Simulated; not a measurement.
# Abstraction of Cl: InHCl2 + CHBr2 → InHCl + CHBr2Cl

Species: InHCl2 `[Cl][InH][Cl]`, singlet; CHBr2 `Br[CH]Br`, doublet; InHCl `[Cl][InH]`, doublet; CHBr2Cl (chlorodibromomethane) `ClC(Br)Br`, singlet. A radical takes Cl: the energy is the difference in strength between the In–Cl bond broken and the C–Cl bond made.

Shapes, held fixed at every level: PBE0-D4/def2-TZVP. Programs: an electronic-structure code. The zero-point and thermal change to 298 K, harmonic and unscaled (PBE0-D4/def2-TZVP), is +2.1 kJ/mol.

```tsv
level	kind	ΔH(298 K) (kJ/mol)	less CCSD(T)/def2-TZVPP	core time (sum over the molecules)
HF/def2-TZVPP	Hartree–Fock	+119.5	+42.0	–
SPW92/def2-TZVPP	LDA	+50.1	-27.4	11 s
PBE-D4/def2-TZVPP	GGA	+60.2	-17.3	21 s
B3LYP-D4/def2-TZVPP	global hybrid	+69.2	-8.3	39 s
wB97X-V/def2-TZVPP	range-separated hybrid	+84.0	+6.5	72 s
B2PLYP/def2-TZVPP	double hybrid	+75.6	-1.9	43 s
CCSD/def2-SVP	coupled cluster or CI	+88.7	+11.2	–
CCSD(T)/def2-TZVPP	coupled cluster or CI	+77.5	0.0	4.7 min
```

The highest level, CCSD(T)/def2-TZVPP, gives ΔH(298 K) = +77.5 kJ/mol; the levels span +50.1 to +119.5. The column of differences is taken from that level and isn't an error. No measured value is set beside it here. Open shells run unrestricted. For atoms past krypton def2 sets carry core potentials with scalar relativity. Relativity is left out for Br. Outer-core shells of Br, In are correlated, in sets that cover them unevenly. Core time is wall time times threads, on shared x86 and Arm servers, and rough.

Time and hardware: 32 timed runs behind this (inputs of 3 to 5 atoms) needed 0.65 to 70 s of wall time each (median 4 s), on 2 to 4 threads of Arm Neoverse V1 (where recorded). For example: PBE-D4/def2-TZVPP single point (4 runs), 1.4 to 4 s each; PBE0-D4/def2-TZVP vibrational analysis (4 runs), 14 to 63 s each. Each time covers all that its run computed. Some hosts were shared, and the program was a development build.
